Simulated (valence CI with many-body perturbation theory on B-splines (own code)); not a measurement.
The numbers below are computed, except where a source is named.
**Hyperfine factors and g values of Rg28+**

Level of theory: valence CI with perturbative core correlation (CI+MBPT): five valence electrons over a frozen Dirac-Fock core [Xe] 4f14 5d10, radial functions for each j: 7 s, 7 p, 7 d, 7 f, 4 g, 2 h, with the one-electron correlation potential Σ1, the two-electron term Σ2, the three-electron term Σ3, Breit, model QED; selected CI, second order for the rest (own B-spline code, finite nucleus).

No measured spectrum was set against this ion. As an estimate, large intervals hold to a few tenths of a per cent, small ones and those within an open d or f shell to about a per cent. Core correlation moves these levels by up to 21000 cm⁻¹, and in measured spectra 5 to 20 % of such shifts remained as error; rates that hang on mixing are uncertain with them. Among the levels kept, up to 480 cm⁻¹ of a level comes from second order outside the variational space, and about a tenth of that is noise between levels of different J, which matters for small intervals. The start configuration was taken from a lighter ion of the sequence.

A/g_I is the dipole constant over the nuclear g factor μ/I (μ in nuclear magnetons, uniformly magnetised nucleus), B/Q the quadrupole constant per barn. Both hold the static response of the core; the bare values leave it out. Large factors of s and p1/2 electrons are usually good to 5 to 10 %; those of open d and f shells near neutrality can be off by tens of per cent, and small factors of p3/2, d and f electrons come from cancelling terms and can be off by a factor of two or in sign, in half-filled shells by more. B is blank for J = 1/2, where it vanishes, and for nearly pure S terms. Energies count from the lowest level.

Levels are named by their leading jj configuration (3d3/2^4 stands for four electrons in 3d with j = 3/2), which in mixed levels can hold well under half, so a name can repeat and another be missing. Letters in brackets count levels of one name in rising energy.

| Level | E (cm⁻¹) | g | A/g_I (MHz) | A/g_I bare | B/Q (MHz/b) | B/Q bare |
| --- | --- | --- | --- | --- | --- | --- |
| (5f5/2^4 6s) J=7/2 | 0.0 | 0.583 | -189000 | -180000 | -4510 | -3400 |
| (5f5/2^5) J=5/2 | 8811 | 0.719 | 7240 | 5590 | -6730 | -5090 |
| (5f5/2^4 6s) J=9/2 | 13325 | 0.928 | 166000 | 158000 | -5040 | -3840 |
| (5f5/2^4 6s) J=3/2 | 24778 | 0.580 | -326000 | -310000 | 3410 | 2670 |
| (5f5/2^4 6s) J=5/2 | 29456 | 1.159 | 328000 | 314000 | 4400 | 3420 |
| (5f5/2^3 6s^2) J=9/2 | 32413 | 0.808 | 4320 | 4600 | 901 | 771 |
| (5f5/2^3 5f7/2 6s) J=11/2 [a] | 53802 | 1.041 | 102000 | 97700 | -2870 | -2320 |
| (5f5/2^4 5f7/2) J=7/2 [a] | 55226 | 0.960 | 3930 | 3950 | -5610 | -4290 |
| (5f5/2^3 5f7/2 6s) J=9/2 [a] | 56141 | 0.928 | -50000 | -46900 | -3600 | -2790 |
| (5f5/2^3 6s^2) J=3/2 | 57171 | 0.776 | 4360 | 4390 | -579 | -479 |
| (5f5/2^4 5f7/2) J=5/2 [a] | 60349 | 0.911 | 4580 | 4600 | -4120 | -2890 |
| (5f5/2^3 5f7/2 6s) J=1/2 | 62365 | -0.402 | -570000 | -545000 |  |  |
| (5f5/2^4 5f7/2) J=3/2 [a] | 63946 | 0.875 | 4920 | 5260 | -1980 | -1280 |
| (5f5/2^3 5f7/2 6s) J=7/2 [a] | 65195 | 0.944 | -84900 | -79700 | -5080 | -3800 |
| (5f5/2^3 5f7/2 6s) J=3/2 [a] | 68125 | 0.752 | 16300 | 15200 | -3300 | -2360 |
| (5f5/2^4 6s) J=1/2 | 69232 | 2.535 | 1610000 | 1530000 |  |  |
| (5f5/2^4 5f7/2) J=1/2 | 69690 | -0.153 | 19000 | 11900 |  |  |
| (5f5/2^3 5f7/2 6s) J=13/2 [a] | 70076 | 1.046 | 49000 | 47700 | 1150 | 560 |
| (5f5/2^3 5f7/2 6s) J=5/2 [a] | 71101 | 0.900 | -40300 | -37700 | -4040 | -2870 |
| (5f5/2^4 5f7/2) J=9/2 [a] | 74899 | 1.015 | 3140 | 3890 | -3250 | -2600 |
| (5f5/2^3 5f7/2 6s) J=9/2 [b] | 75442 | 1.011 | 114000 | 109000 | -5200 | -3860 |
| (5f5/2^3 6s^2) J=5/2 | 75884 | 0.802 | 4370 | 4540 | 462 | 383 |
| (5f5/2^4 5f7/2) J=15/2 | 76439 | 0.996 | 3390 | 4110 | 2260 | 1070 |
| (5f5/2^3 5f7/2 6s) J=15/2 [a] | 76567 | 1.048 | 47500 | 46300 | 5080 | 3370 |
| (5f5/2^3 5f7/2 6s) J=7/2 [b] | 76656 | 1.279 | 213000 | 204000 | 6190 | 4480 |
| (5f5/2^3 5f7/2 6s) J=5/2 [b] | 78846 | 1.465 | 195000 | 188000 | -91.4 | -452 |
| (5f5/2^3 5f7/2 6s) J=11/2 [b] | 79422 | 0.899 | -71900 | -67900 | -320 | -353 |
| (5f5/2^4 5f7/2) J=11/2 [a] | 79547 | 1.003 | 3260 | 4010 | -530 | -602 |
| (5f5/2^3 5f7/2 6s) J=17/2 | 83317 | 1.089 | 105000 | 101000 | 6860 | 4590 |
| (5f5/2^4 5f7/2) J=13/2 | 83623 | 1.005 | 3250 | 4060 | -64.1 | -459 |
| (5f5/2^4 5f7/2) J=7/2 [b] | 84986 | 1.113 | 1840 | 3370 | 85.9 | -62.2 |
| (5f5/2^3 5f7/2 6s) J=13/2 [b] | 86605 | 0.936 | -33800 | -31500 | 2340 | 1610 |
| (5f5/2^3 5f7/2 6s) J=7/2 [c] | 87517 | 0.971 | 135000 | 129000 | -5270 | -3780 |
| (5f5/2^3 5f7/2 6s) J=3/2 [b] | 88175 | 0.590 | 168000 | 160000 | 2120 | 1550 |
| (5f5/2^3 5f7/2 6s) J=15/2 [b] | 88891 | 0.957 | -31300 | -28900 | 6480 | 4530 |
| (5f5/2^2 5f7/2 6s^2) J=11/2 | 89866 | 1.002 | 3320 | 3970 | 2990 | 2020 |
| (5f5/2^3 5f7/2 6s) J=5/2 [c] | 92124 | 0.902 | 134000 | 128000 | -4000 | -2930 |
| (5f5/2^3 5f7/2 6s) J=5/2 [d] | 92974 | 1.024 | -57700 | -54000 | 4610 | 3500 |
| (5f5/2^4 5f7/2) J=9/2 [b] | 93905 | 1.110 | 1940 | 3520 | 4020 | 2710 |
| (5f5/2^3 5f7/2 6s) J=11/2 [c] | 94236 | 1.169 | 144000 | 138000 | 354 | -184 |

Time and hardware: the calculation behind this took 27 min (wall time) on one thread of Arm Neoverse V1. The host was shared, so the time is rough.
